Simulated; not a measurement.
The numbers below are computed, except where a source is named.
All-electron atom: the plutonium ion Pu14+ in [Hg].

Level of theory: scalar-relativistic Kohn-Sham, PBE, spin-unpolarised, spherical densities, point nucleus (a radial shooting solver on a logarithmic mesh with Libxc functionals).

Energy parts (hartree):
| part | energy |
|---|---|
| total | -29520.1125 |
| kinetic | 35114.4716 |
| electron-nucleus | -74366.8457 |
| Hartree | 10213.9121 |
| exchange-correlation | -481.6504 |

Orbitals (lengths in bohr, moments of r in powers of bohr):
| orbital | occ. | eigenvalue (hartree) | <1/r> | <r^4> | <r^2> |
|---|---|---|---|---|---|
| 1s | 2 | -4507.581 | 128.1 | 1.737e-07 | 0.0002455 |
| 2s | 2 | -857.0778 | 30.17 | 0.00002355 | 0.003660 |
| 2p | 6 | -707.4678 | 24.83 | 0.00002200 | 0.003317 |
| 3s | 2 | -224.6486 | 11.09 | 0.0008297 | 0.02345 |
| 3p | 6 | -183.3651 | 9.598 | 0.001009 | 0.02539 |
| 3d | 10 | -148.9102 | 8.882 | 0.0007808 | 0.02118 |
| 4s | 2 | -64.57759 | 4.850 | 0.01653 | 0.1076 |
| 4p | 6 | -51.09924 | 4.238 | 0.02322 | 0.1264 |
| 4d | 10 | -38.00648 | 3.831 | 0.02888 | 0.1373 |
| 4f | 14 | -24.29627 | 3.493 | 0.03168 | 0.1342 |
| 5s | 2 | -21.16765 | 2.224 | 0.2770 | 0.4469 |
| 5p | 6 | -16.87359 | 1.928 | 0.4392 | 0.5599 |
| 5d | 10 | -12.41087 | 1.650 | 0.7602 | 0.7265 |
| 6s | 2 | -9.35295 | 1.112 | 3.607 | 1.639 |
| 6p | 0 | -7.88956 | 0.9756 | 5.772 | 2.073 |
| 7s | 0 | -5.36197 | 0.6693 | 27.17 | 4.550 |

The highest occupied level is 6s at -254.51 eV. For comparison, the ionisation energy in NIST's Atomic Spectra Database is 258 eV (theoretical). In exact Kohn-Sham theory the highest level is minus the ionisation energy; the functional's error, spin-orbit coupling or QED terms that a run lacks, the filling of open shells and the uncertainty of a tabulated value can all part the two.

Beside tabulated values, note that scalar-relativistic runs lack spin-orbit coupling.

The run behind this needed 0.23 s (wall time) on one thread (processor not recorded).
